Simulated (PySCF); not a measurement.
PySCF input (M06-2X/def2-TZVPD):

```python
from pyscf import gto, scf, dft

mol = gto.M(
    atom='''
    Mg   -0.68723302   -0.39657879   -0.55185533
    C     0.82702117    0.47724577    0.66410668
    H     1.35091169   -0.29807269    1.22862997
    H     0.38288599    1.18534381    1.36810077
    H     1.55087151    1.00819971    0.04089311
    ''',
    basis='def2-tzvpd',
    charge=0,
    spin=1,
    verbose=4,
)

mf = dft.UKS(mol, xc='m062x').density_fit(auxbasis='def2-universal-jkfit')
mf.grids.level = 4
mf.conv_tol = 1e-9
mf.max_cycle = 100
mf.max_memory = 1500
mf.kernel()
if not mf.converged:
    mf = mf.newton()
    mf.kernel(mf.make_rdm1())
for _ in range(2):
    mo, _, stable, _ = mf.stability(return_status=True)
    if stable:
        break
    mf.kernel(mf.make_rdm1(mo, mf.mo_occ))
mf.analyze()
```

Output:

```
PySCF version 2.14.0

[INPUT] verbose = 4
[INPUT] num. atoms = 5
[INPUT] num. electrons = 21
[INPUT] charge = 0
[INPUT] spin (= nelec alpha-beta = 2S) = 1
[INPUT] symmetry False subgroup None
[INPUT] Mole.unit = angstrom
[INPUT] Symbol           X                Y                Z      unit          X                Y                Z       unit  Magmom
[INPUT]  1 Mg    -0.687233020000  -0.396578790000  -0.551855330000 AA   -1.298682191558  -0.749425299911  -1.042855434081 Bohr   0.0
[INPUT]  2 C      0.827021170000   0.477245770000   0.664106680000 AA    1.562843510517   0.901863799407   1.254979742694 Bohr   0.0
[INPUT]  3 H      1.350911690000  -0.298072690000   1.228629970000 AA    2.552853112573  -0.563275749312   2.321774151733 Bohr   0.0
[INPUT]  4 H      0.382885990000   1.185343810000   1.368100770000 AA    0.723549658033   2.239975164348   2.585335766107 Bohr   0.0
[INPUT]  5 H      1.550871510000   1.008199710000   0.040893110000 AA    2.930722408291   1.905221330766   0.077276778282 Bohr   0.0

nuclear repulsion = 34.5353856008133
number of shells = 41
number of NR pGTOs = 141
number of NR cGTOs = 99
basis = def2-tzvpd
ecp = {}

******** <class 'pyscf.df.df_jk.DFUKS'> ********
method = DFUKS
initial guess = minao
damping factor = 0
level_shift factor = 0
DIIS = <class 'pyscf.scf.diis.CDIIS'>
diis_start_cycle = 1
diis_space = 8
diis_damp = 0
SCF conv_tol = 1e-09
SCF conv_tol_grad = None
SCF max_cycles = 100
direct_scf = False
number electrons alpha = 11  beta = 10
XC library pyscf.dft.libxc version 7.1.2
    S. Lehtola, C. Steigemann, M. J. T. Oliveira, and M. A. L. Marques,  SoftwareX 7, 1–5 (2018)
XC functionals = m062x
    Y. Zhao and D. G. Truhlar,  Theor. Chem. Acc. 120, 215 (2008)
    Y. Zhao and D. G. Truhlar,  Theor. Chem. Acc. 120, 215 (2008)
radial grids:
    Treutler-Ahlrichs [JCP 102, 346 (1995); DOI:10.1063/1.469408] (M4) radial grids

becke partition: Becke, JCP 88, 2547 (1988); DOI:10.1063/1.454033
pruning grids: <function nwchem_prune>
grids dens level: 4
symmetrized grids: False
atomic radii adjust function: <function treutler_atomic_radii_adjust>
small_rho_cutoff = 0
Set gradient conv threshold to 3.16228e-05
tot grids = 103696
******** <class 'pyscf.df.df.DF'> ********
auxbasis = def2-universal-jkfit
init E= -239.879646469438
  alpha nocc = 11  HOMO = -0.146661276239254  LUMO = -0.00813589916437435
  beta  nocc = 10  HOMO = -0.335412029420272  LUMO = -0.146661276239254

WARN: HOMO -0.146661276239254 >= LUMO -0.146661276239254
[...]
  beta  nocc = 10  HOMO = -0.288134735395019  LUMO = -0.0900219988396422
  HOMO = -0.199253486779  LUMO = -0.0900219988396  gap/eV = 2.97234
Extra cycle  E= -239.917938012309  delta_E= -4.55e-11  |g|= 3.28e-06  |ddm|= 0.00013
converged SCF energy = -239.917938012309  <S^2> = 0.75396962  2S+1 = 2.0039657
uhf_internal: lowest eigs of H = [0.21234332 0.21235057 0.27547976]
<class 'pyscf.df.df_jk.DFUKS'> wavefunction is stable in the internal stability analysis
**** SCF Summaries ****
Total Energy =                        -239.917938012308582
Nuclear Repulsion Energy =              34.535385600813306
One-electron Energy =                 -401.117131349171814
Two-electron Energy =                  126.663807736049932
Two-electron Coulomb Energy =          149.630515351891461
DFT Exchange-Correlation Energy =      -22.966707615841521
HOMO-LUMO gap [eV] =                     2.972340183862153
**** MO energy ****
                             alpha | beta                alpha | beta
MO #1   energy= -47.5744236917552  | -47.5716167894364  occ= 1 | 1
MO #2   energy= -10.4853795428551  | -10.4825917121469  occ= 1 | 1
MO #3   energy= -3.32439420121766  | -3.3207947789561   occ= 1 | 1
MO #4   energy= -2.01393727834996  | -2.01317089475114  occ= 1 | 1
MO #5   energy= -2.01393719413709  | -2.01317080197505  occ= 1 | 1
MO #6   energy= -2.0129897099901   | -2.00750879231197  occ= 1 | 1
MO #7   energy= -0.735045451754566 | -0.7262223429552   occ= 1 | 1
MO #8   energy= -0.431942927022248 | -0.428187995111639 occ= 1 | 1
MO #9   energy= -0.431939833412077 | -0.428184151716751 occ= 1 | 1
MO #10  energy= -0.319261697654468 | -0.288134735395019 occ= 1 | 1
MO #11  energy= -0.199253486779195 | -0.0900219988396422 occ= 1 | 0
MO #12  energy= -0.00742400703940182 | -0.0315987549659441 occ= 0 | 0
MO #13  energy= -0.0074239025230533 | -0.0315985169851613 occ= 0 | 0
MO #14  energy= 0.0223271215731522 | 0.0111289957819558 occ= 0 | 0
MO #15  energy= 0.0538424574474561 | 0.0632073729249779 occ= 0 | 0
MO #16  energy= 0.0538425457466826 | 0.0632074888353196 occ= 0 | 0
MO #17  energy= 0.0680017282436231 | 0.0632213921060675 occ= 0 | 0
MO #18  energy= 0.0909899480017025 | 0.0687639454899491 occ= 0 | 0
MO #19  energy= 0.116763772110458  | 0.0748515320605741 occ= 0 | 0
MO #20  energy= 0.116764064036325  | 0.0748515706057336 occ= 0 | 0
MO #21  energy= 0.126827898104746  | 0.095433812247036  occ= 0 | 0
MO #22  energy= 0.140599398354584  | 0.0954340069375894 occ= 0 | 0
MO #23  energy= 0.140599721228294  | 0.11803718971455   occ= 0 | 0
MO #24  energy= 0.170905860167469  | 0.139288618190224  occ= 0 | 0
MO #25  energy= 0.170906167316318  | 0.139288720893135  occ= 0 | 0
MO #26  energy= 0.201927066637098  | 0.162975257868389  occ= 0 | 0
MO #27  energy= 0.209529167241533  | 0.185593100688058  occ= 0 | 0
MO #28  energy= 0.209529420842379  | 0.185593947200049  occ= 0 | 0
MO #29  energy= 0.270990900869297  | 0.225781768406303  occ= 0 | 0
MO #30  energy= 0.293427141893984  | 0.272040960559169  occ= 0 | 0
MO #31  energy= 0.298202598594349  | 0.272041359257423  occ= 0 | 0
MO #32  energy= 0.298204592860997  | 0.280912622614912  occ= 0 | 0
MO #33  energy= 0.309940930344784  | 0.307269988667946  occ= 0 | 0
MO #34  energy= 0.320289688654166  | 0.309398432021895  occ= 0 | 0
MO #35  energy= 0.336296756846507  | 0.30940018259669   occ= 0 | 0
MO #36  energy= 0.336298844818882  | 0.316800560343184  occ= 0 | 0
MO #37  energy= 0.347326328953455  | 0.325297693986303  occ= 0 | 0
MO #38  energy= 0.347522959536167  | 0.326274419764628  occ= 0 | 0
MO #39  energy= 0.347528662217968  | 0.326275461665469  occ= 0 | 0
MO #40  energy= 0.384859914042487  | 0.360332016643651  occ= 0 | 0
MO #41  energy= 0.384860575055327  | 0.360332406477097  occ= 0 | 0
MO #42  energy= 0.425824341488653  | 0.391211998570147  occ= 0 | 0
MO #43  energy= 0.446174399942437  | 0.408138101493745  occ= 0 | 0
MO #44  energy= 0.446177256476528  | 0.408139804635504  occ= 0 | 0
MO #45  energy= 0.515545253658857  | 0.511630051917112  occ= 0 | 0
MO #46  energy= 0.515551320151204  | 0.511633606149398  occ= 0 | 0
MO #47  energy= 0.557003891163788  | 0.54875439133578   occ= 0 | 0
MO #48  energy= 0.620370551790638  | 0.59933288506711   occ= 0 | 0
MO #49  energy= 0.62037183946412   | 0.599334189238489  occ= 0 | 0
MO #50  energy= 0.648808043965413  | 0.633432050490349  occ= 0 | 0
MO #51  energy= 0.75395847491173   | 0.740465146780404  occ= 0 | 0
MO #52  energy= 0.753961783369696  | 0.740468189293901  occ= 0 | 0
MO #53  energy= 0.755976622126883  | 0.754619900991264  occ= 0 | 0
MO #54  energy= 0.769950847401457  | 0.773097545455257  occ= 0 | 0
MO #55  energy= 0.769963155077608  | 0.773110539705916  occ= 0 | 0
MO #56  energy= 0.811432862381515  | 0.805864375099574  occ= 0 | 0
MO #57  energy= 0.96989687366439   | 0.968822564508587  occ= 0 | 0
MO #58  energy= 0.969905305172924  | 0.968830545976724  occ= 0 | 0
MO #59  energy= 1.12807578190919   | 1.12527286425884   occ= 0 | 0
MO #60  energy= 1.12808460523394   | 1.12527580890683   occ= 0 | 0
MO #61  energy= 1.23649759141204   | 1.23361718183548   occ= 0 | 0
MO #62  energy= 1.68315605553781   | 1.68442726642778   occ= 0 | 0
MO #63  energy= 1.75954947622868   | 1.76432129622679   occ= 0 | 0
MO #64  energy= 1.77484195592892   | 1.77582339852939   occ= 0 | 0
MO #65  energy= 1.77486266207942   | 1.77583697235454   occ= 0 | 0
MO #66  energy= 1.80318212654122   | 1.80672779113122   occ= 0 | 0
MO #67  energy= 1.91225674559814   | 1.90623227773024   occ= 0 | 0
MO #68  energy= 1.91226264508317   | 1.90623555329737   occ= 0 | 0
MO #69  energy= 1.9687479719873    | 1.95940093603607   occ= 0 | 0
MO #70  energy= 1.96874974931883   | 1.95940223971271   occ= 0 | 0
MO #71  energy= 2.08870500400712   | 2.06223035079694   occ= 0 | 0
MO #72  energy= 2.18939622625737   | 2.18821786708099   occ= 0 | 0
MO #73  energy= 2.28982984477399   | 2.29149474866781   occ= 0 | 0
MO #74  energy= 2.28983994958885   | 2.29150052886768   occ= 0 | 0
MO #75  energy= 2.33237191759942   | 2.33329021616927   occ= 0 | 0
MO #76  energy= 2.49636736952115   | 2.4984229360599    occ= 0 | 0
MO #77  energy= 2.49637852691593   | 2.49843801423871   occ= 0 | 0
MO #78  energy= 2.70005453824284   | 2.70145280448898   occ= 0 | 0
MO #79  energy= 2.70006760895454   | 2.70147645962819   occ= 0 | 0
MO #80  energy= 2.92282755186213   | 2.9313079638443    occ= 0 | 0
MO #81  energy= 3.05556435535113   | 3.05479929407813   occ= 0 | 0
MO #82  energy= 3.19754813235738   | 3.21584600553672   occ= 0 | 0
MO #83  energy= 3.19759951886412   | 3.21586425545753   occ= 0 | 0
MO #84  energy= 3.22303481423776   | 3.23077700429808   occ= 0 | 0
MO #85  energy= 3.22303638960239   | 3.23078194241027   occ= 0 | 0
MO #86  energy= 3.38183279435084   | 3.38956210259134   occ= 0 | 0
MO #87  energy= 3.54590271466389   | 3.56145569729524   occ= 0 | 0
MO #88  energy= 3.58845003455376   | 3.59684432324386   occ= 0 | 0
MO #89  energy= 3.58853786510436   | 3.59686378014093   occ= 0 | 0
MO #90  energy= 4.3253739903623    | 4.33273906489874   occ= 0 | 0
MO #91  energy= 4.32551573451948   | 4.33286916257046   occ= 0 | 0
MO #92  energy= 4.50174670707841   | 4.50467340579305   occ= 0 | 0
MO #93  energy= 4.84807890104813   | 4.84486279107803   occ= 0 | 0
MO #94  energy= 6.59896946477012   | 6.59991719564424   occ= 0 | 0
MO #95  energy= 6.59896952854107   | 6.5999172550117    occ= 0 | 0
MO #96  energy= 6.63352551617443   | 6.63518764205191   occ= 0 | 0
MO #97  energy= 6.63352554784137   | 6.63518767477126   occ= 0 | 0
MO #98  energy= 6.70047527212685   | 6.70259910656806   occ= 0 | 0
MO #99  energy= 22.3340738453154   | 22.3373729296352   occ= 0 | 0

To work with the spin densities directly, `use mulliken_meta_spin()` only printing them here.

 ** Mulliken spin pop alpha/beta on meta-lowdin orthogonal AOs **
 ** Mulliken Spin Density (per AO)  **
[...]
```

It need not be the lowest isomer of its formula.
